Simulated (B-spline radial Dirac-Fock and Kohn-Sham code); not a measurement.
# Binding energies of Bh⁵⁺ at several levels of theory

System: the Bh⁵⁺ ion, [Rn] 5f14 6d2 (predicted ground configuration).

The density-functional columns are spherical, spin-unpolarised Dirac-Kohn-Sham results without Breit or QED terms: −ε is minus the orbital energy of the initial state and ΔSCF the difference of two total energies. The reference in the last column comes from ΔSCF Dirac-Fock with Breit, self-energy and vacuum polarisation, finite nucleus, configuration average. All numbers are from a radial finite-basis atomic code, in eV; a selection of levels is shown. The Kohn-Sham columns are given as differences from the reference. For the 1s level of heavy atoms much of the gap between ΔSCF and the reference is the Breit and QED part, -1273.1 eV here; for other levels the error of the functional can be larger.

```
level  PBE −ε − DF  PBE ΔSCF − DF  LDA −ε − DF  LDA ΔSCF − DF  Dirac-Fock
   1s       +401.4        +1421.0       +282.0        +1296.8    168902.0
   2s       -154.4          +46.3       -176.2          +24.9     33843.8
2p1/2        -49.3         +222.8        -61.5         +210.7     32798.6
2p3/2       -157.2          +27.4       -160.3          +24.6     24516.0
   3s       -130.7          -70.0       -136.6          -75.7      9073.6
3p1/2        -98.9          -31.7       -101.8          -34.4      8589.6
3p3/2       -110.5          -57.4       -111.1          -57.9      6594.1
3d3/2        -84.5          -19.6        -84.2          -19.2      5859.0
3d5/2        -89.9          -29.1        -89.5          -28.7      5502.2
   4s        -82.2          -55.4        -84.5          -57.8      2603.0
4p1/2        -69.5          -42.3        -70.5          -43.3      2373.0
4p3/2        -68.5          -45.2        -69.2          -45.8      1811.0
4d3/2        -52.6          -28.6        -52.6          -28.5      1455.2
4d5/2        -52.3          -29.2        -52.2          -29.1      1360.1
4f5/2        -30.6           -5.5        -30.0           -4.9       891.0
4f7/2        -31.2           -6.6        -30.6           -6.0       864.3
   5s        -37.3          -23.0        -37.0          -22.6       696.9
5p1/2        -31.1          -17.0        -30.4          -16.2       596.5
5p3/2        -33.5          -20.6        -33.7          -20.8       444.7
5d3/2        -23.3          -11.0        -23.2          -10.9       297.0
5d5/2        -23.3          -11.3        -23.3          -11.3       274.6
5f5/2         -8.7           +2.0         -8.5           +2.2       102.5
5f7/2         -8.9           +1.7         -8.6           +1.9       98.48
   6s        -13.7           -4.5        -13.3           -4.0       165.9
6p1/2         -9.1           -0.3         -8.6           +0.3       129.9
6p3/2         -7.6           +0.2         -7.2           +0.6       99.56
   6d         -5.2           +1.1         -4.7           +1.6       59.38
```

Values without a named source are computed, but for edge energies of neutral atoms, which are taken from tables.
